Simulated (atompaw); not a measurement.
# Building the PAW (atompaw) potential for rhenium (Re) (LDA (PW92), scalar-relativistic).

```
Element                 : Re (Z = 75)
Generator               : atompaw 4.2.0.5
Type                    : PAW
Functional              : LDA (PW92)
Relativity              : scalar-relativistic
Frozen core             : [Kr] 4d10
Valence charge          : 29
Reference configuration : 4f14 5s2 5p6 5d5.5 6s1.5 6p0
Partial waves           : 5s (bound): rc 1.50 bohr; 6s (bound): rc 0.45 bohr; 5p (bound): rc 1.75 bohr; 6p (bound, empty): rc 1.85 bohr; 5d (bound): rc 2.30 bohr; 5d channel at 0.2 Ry: rc 2.30 bohr; 4f (bound): rc 0.85 bohr; 4f channel at -1.85 Ry: rc 0.85 bohr
Local potential         : bessel scheme, radius 1.75 bohr
Core correction         : smooth core density matched at 2.15 bohr
Augmentation charge     : sinc compensation charge, radius 1.70 bohr; PAW radius 2.30 bohr; waves and projectors: custom polynom vanderbiltortho
```

All-electron outer shells of the reference configuration (LDA (PW92), scalar-relativistic, ld1.x):

```json
{"shell": "4p", "level (eV)": "-445.42", "outermost node (bohr)": "0.23", "outermost maximum (bohr)": "0.43"}
{"shell": "4d", "level (eV)": "-254.03", "outermost node (bohr)": "0.21", "outermost maximum (bohr)": "0.44"}
{"shell": "5s", "level (eV)": "-84.40", "outermost node (bohr)": "0.52", "outermost maximum (bohr)": "0.93"}
{"shell": "5p", "level (eV)": "-46.17", "outermost node (bohr)": "0.56", "outermost maximum (bohr)": "1.06"}
{"shell": "4f", "level (eV)": "-41.45", "outermost node (bohr)": "–", "outermost maximum (bohr)": "0.41"}
{"shell": "6s", "level (eV)": "-5.83", "outermost node (bohr)": "1.24", "outermost maximum (bohr)": "2.57"}
{"shell": "5d", "level (eV)": "-4.86", "outermost node (bohr)": "0.62", "outermost maximum (bohr)": "1.43"}
{"shell": "6p", "level (eV)": "-1.30", "outermost node (bohr)": "1.49", "outermost maximum (bohr)": "3.70"}
```

**Question.** Is a potential produced?

**Answer.** No. atompaw 4.2.0.5 stopped with "atompaw: The overlap operator has at least one negative eigenvalue!": the overlap operator built from these waves and projectors is not positive definite.

Timing: the atompaw run behind this lasted 28 s of wall time on one thread (processor not recorded).
